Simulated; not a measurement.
Program: an electronic-structure code. Geometries: PBE0-D4/def2-TZVP. ΔE: electronic, gas phase. CCSD(T)/CBS is the MP2 limit (def2-TZVPP, def2-QZVPP) plus CCSD(T) − MP2 in def2-TZVPP, frozen cores. This one scheme is used for every species. Functionals use def2-TZVPP. Each species was taken in one conformer, which may not be the lowest.

Reaction (redistribution): `BC[SiH3]` + `CO[SiH2]S` → `[SiH3]CBS` + `CO[SiH3]`

CCSD(T)/CBS gives -31.2 kJ/mol.

Task: Another level gave -31.0 kJ/mol. Which?
A. ωB97X-V/def2-TZVPP
B. HF/def2-TZVPP
C. BLYP-D4/def2-TZVPP
D. LDA (SPW92)/def2-TZVPP

Result: A. ωB97X-V -31.0, BLYP-D4 -36.2, LDA (SPW92) -41.5, HF/def2-TZVPP -24.9 kJ/mol.

Largest T1 diagnostic among the species: 0.013.

At CCSD(T), def2-SVP lies −23.1 kJ/mol from the extrapolated value and def2-TZVPP −3.6 kJ/mol. From BLYP to BHLYP (50 % exact exchange), in def2-TZVPP and without D4, ΔE moves by +4.5 kJ/mol.

CCSD(T)/CBS has its own doubt, a few kJ/mol and more with outer-core shells, so smaller differences from it don't rank the levels.

Wall times of runs on species here: PBE0-D4/def2-TZVP vibrational analysis (4 runs), 42 s to 3.5 min each. They ran on 2 threads of AMD EPYC 7R13 or Arm Neoverse V1 (where recorded), plus one NVIDIA H100 GPU for one of the runs. Some shared hosts and GPUs; development build.
